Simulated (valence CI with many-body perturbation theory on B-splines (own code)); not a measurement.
E1 transitions of No²⁰⁺

Method: relativistic CI+MBPT: four valence electrons over a frozen Dirac-Fock core [Xe] 4f14 5d10, a basis of 7 s, 7 p, 7 d, 7 f, 4 g, 2 h functions for each j, with the one-electron correlation potential Σ1, the two-electron term Σ2, the three-electron term Σ3, Breit, model QED; selected CI, second order for the rest, scaled by the run's own slope (own B-spline code, finite nucleus).

No measured levels were compared; by estimate terms of the open shell hold to a few per cent of their energy, and close levels can change places; configurations with another count of f electrons can be misplaced by thousands of cm⁻¹.

Lines 51 to 100 of 539 in falling wavelength, among levels below 416950 cm⁻¹, chosen from the strongest by gf and those to the six lowest levels. Wavelengths and rates use the calculated energies, so an error of 2000 cm⁻¹ moves a line at 659.0 Å by 1.3 % and its rate by three times that or more. Electric multipoles are in the length gauge, E1 and E2 with the static RPA response of the core. Weak lines are less certain than strong ones. Lines between different terms over intervals too small for the method are left out, as are lines whose strength nearly cancels. Where a level lies close to another of its J and parity, the split of strength between their lines is uncertain. The highest levels of a list are the least certain.

Levels are named by their leading jj configuration (3d3/2^4 stands for four electrons in 3d with j = 3/2), which in mixed levels can hold well under half, so a name can repeat and another be missing. Letters in brackets count levels of one name in rising energy.

```tsv
λ vac (Å)	Upper	Lower	A (s⁻¹)	S (a.u.) with core polarisation	S without
659.0	(5f5/2 5f7/2 6s 6p1/2) J=4 [c]	(5f7/2 6s^2 6p1/2) J=3	4.76e+06	6.05e-03	8.68e-03
658.4	(5f5/2^2 5f7/2 6s) J=4 [b]	(5f5/2 5f7/2 6s^2) J=3	5.32e+05	6.74e-04	1.00e-03
657.3	(5f5/2^2 5f7/2 6s) J=4 [b]	(5f5/2 5f7/2 6s^2) J=4	5.58e+05	7.04e-04	1.03e-03
656.2	(5f5/2^2 5f7/2^2) J=4 [b]	(5f5/2 5f7/2^2 6s) J=4 [e]	1.89e+06	2.37e-03	3.49e-03
656.0	(5f5/2 5f7/2 6s 6p1/2) J=3 [b]	(5f7/2 6s^2 6p1/2) J=3	2.56e+06	2.49e-03	3.63e-03
655.7	(5f5/2^3 5f7/2) J=4 [a]	(5f5/2^2 5f7/2 6s) J=4 [c]	1.73e+06	2.17e-03	3.18e-03
655.7	(5f5/2^3 5f7/2) J=8	(5f5/2^2 5f7/2 6s) J=7 [b]	1.61e+06	3.81e-03	5.55e-03
652.6	(5f5/2^3 5f7/2) J=5 [b]	(5f5/2^2 5f7/2 6s) J=5 [d]	3.41e+06	5.14e-03	7.51e-03
652.3	(5f5/2 5f7/2^2 6s) J=4 [c]	(5f7/2^2 6s^2) J=4	1.93e+06	2.37e-03	3.50e-03
651.6	(5f5/2^2 5f7/2 6s) J=5 [b]	(5f5/2 5f7/2 6s^2) J=5	3.84e+05	5.76e-04	8.49e-04
648.1	(5f5/2^2 6s 6p1/2) J=4 [b]	(5f5/2 6s^2 6p1/2) J=3	2.32e+06	2.81e-03	3.90e-03
645.4	(5f5/2^2 5f7/2^2) J=5 [b]	(5f5/2 5f7/2^2 6s) J=6 [c]	1.59e+06	2.32e-03	3.38e-03
645.3	(5f5/2^2 5f7/2^2) J=7 [b]	(5f5/2 5f7/2^2 6s) J=6 [d]	1.54e+06	3.06e-03	4.50e-03
643.6	(5f5/2^3 5f7/2) J=4 [b]	(5f5/2 5f7/2^2 6s) J=5 [a]	2.36e+06	2.79e-03	4.06e-03
642.6	(5f5/2^2 5f7/2 6s) J=4 [c]	(5f5/2 5f7/2 6s^2) J=3	1.30e+06	1.53e-03	2.26e-03
640.0	(5f5/2^3 5f7/2) J=4 [a]	(5f5/2^2 5f7/2 6s) J=4 [b]	1.93e+06	2.24e-03	3.28e-03
635.6	(5f5/2^2 5f7/2 6s) J=3 [b]	(5f5/2 5f7/2 6s^2) J=3	2.52e+06	2.23e-03	3.28e-03
635.6	(5f5/2 5f7/2^3) J=3	(5f5/2 5f7/2^2 6s) J=4 [g]	4.33e+06	3.84e-03	5.63e-03
633.9	(5f5/2^2 5f7/2^2) J=4 [b]	(5f5/2 5f7/2^2 6s) J=5 [c]	4.28e+06	4.85e-03	7.06e-03
632.3	(5f5/2^3 5f7/2) J=3 [a]	(5f5/2^2 5f7/2 6s) J=4 [c]	2.79e+06	2.44e-03	3.54e-03
631.6	(5f5/2 5f7/2^2 6s) J=2 [a]	(5f5/2 5f7/2 6s^2) J=1	6.84e+06	4.25e-03	6.26e-03
629.9	(5f5/2^2 5f7/2 6s) J=1 [b]	(5f5/2^2 6s^2) J=0	9.87e+05	3.65e-04	5.27e-04
628.9	(5f5/2^2 5f7/2^2) J=5 [b]	(5f5/2 5f7/2^2 6s) J=4 [c]	1.85e+06	2.50e-03	3.63e-03
628.9	(5f5/2^3 5f7/2) J=3 [b]	(5f5/2^2 5f7/2 6s) J=3 [b]	3.95e+06	3.40e-03	4.97e-03
627.7	(5f5/2^2 5f7/2 6s) J=5 [d]	(5f5/2 5f7/2 6s^2) J=6	3.04e+06	4.08e-03	6.02e-03
624.4	(5f5/2^2 5f7/2 6s) J=6 [b]	(5f5/2 5f7/2 6s^2) J=5	8.70e+05	1.36e-03	1.98e-03
622.3	(5f5/2 5f7/2^2 6s) J=7 [b]	(5f7/2^2 6s^2) J=6	2.94e+06	5.24e-03	7.72e-03
621.0	(5f5/2^3 5f7/2) J=5 [b]	(5f5/2^2 5f7/2 6s) J=6 [c]	8.29e+06	1.08e-02	1.57e-02
618.9	(5f5/2^2 5f7/2 6s) J=3 [c]	(5f5/2 5f7/2 6s^2) J=4	4.69e+05	3.84e-04	5.68e-04
617.1	(5f5/2^2 5f7/2^2) J=7 [b]	(5f5/2 5f7/2^2 6s) J=7 [b]	1.87e+06	3.26e-03	4.75e-03
615.4	(5f5/2^3 6s) J=3	(5f5/2^2 6s^2) J=2	1.22e+06	9.79e-04	1.44e-03
613.0	(5f5/2^3 5f7/2) J=8	(5f5/2^2 5f7/2 6s) J=8 [a]	1.23e+06	2.38e-03	3.47e-03
612.4	(5f5/2^3 5f7/2) J=4 [c]	(5f5/2 5f7/2^2 6s) J=4 [b]	6.74e+06	6.87e-03	1.00e-02
608.5	(5f5/2^3 5f7/2) J=4 [c]	(5f5/2 5f7/2^2 6s) J=4 [a]	5.41e+06	5.42e-03	7.89e-03
607.6	(5f5/2^2 5f7/2^2) J=8 [c]	(5f5/2 5f7/2^2 6s) J=8 [b]	1.03e+07	1.94e-02	2.83e-02
607.3	(5f5/2^2 5f7/2 6s) J=2 [c]	(5f5/2 5f7/2 6s^2) J=3	3.36e+06	1.86e-03	2.73e-03
600.1	(5f5/2^2 5f7/2 6s) J=1 [c]	(5f5/2^2 6s^2) J=0	1.72e+06	5.50e-04	8.10e-04
600.0	(5f7/2^2 6s 6p1/2) J=4 [a]	(5f7/2 6s^2 6p1/2) J=3	3.08e+06	2.96e-03	4.37e-03
599.9	(5f5/2^2 5f7/2^2) J=6 [b]	(5f5/2 5f7/2^2 6s) J=5 [b]	4.36e+06	6.03e-03	8.83e-03
599.0	(5f5/2^4) J=2	(5f5/2^3 6s) J=2 [a]	1.01e+07	5.36e-03	7.82e-03
597.6	(5f5/2^2 5f7/2 6s) J=2 [a]	(5f5/2^2 6s^2) J=2	5.13e+05	2.70e-04	3.99e-04
596.1	(5f5/2^3 5f7/2) J=4 [b]	(5f5/2^2 5f7/2 6s) J=5 [c]	5.05e+06	4.75e-03	6.91e-03
596.0	(5f5/2 5f7/2^2 6s) J=6 [d]	(5f7/2^2 6s^2) J=6	5.29e+06	7.18e-03	1.05e-02
595.6	(5f5/2 5f7/2 6s 6p1/2) J=5 [d]	(5f7/2 6s^2 6p1/2) J=4	5.58e+06	6.40e-03	8.87e-03
592.6	(5f5/2^2 5f7/2 6s) J=3 [a]	(5f5/2^2 6s^2) J=2	1.44e+06	1.04e-03	1.54e-03
591.4	(5f5/2^3 5f7/2) J=4 [b]	(5f5/2^2 5f7/2 6s) J=3 [c]	4.60e+06	4.22e-03	6.12e-03
591.1	(5f5/2 5f7/2^3) J=3	(5f5/2 5f7/2^2 6s) J=3 [d]	2.90e+06	2.07e-03	3.01e-03
590.8	(5f5/2^2 5f7/2^2) J=5 [b]	(5f5/2 5f7/2^2 6s) J=5 [a]	1.85e+06	2.08e-03	3.04e-03
590.0	(5f5/2^2 5f7/2 6s) J=5 [c]	(5f5/2 5f7/2 6s^2) J=5	3.33e+06	3.71e-03	5.47e-03
589.2	(5f5/2^2 5f7/2^2) J=4 [e]	(5f5/2 5f7/2^2 6s) J=4 [e]	3.50e+06	3.18e-03	4.65e-03
```

Timing: the run behind this took 5.4 min of wall time on one thread of Intel Xeon at 2.3 GHz. The host was shared, so the time is rough.
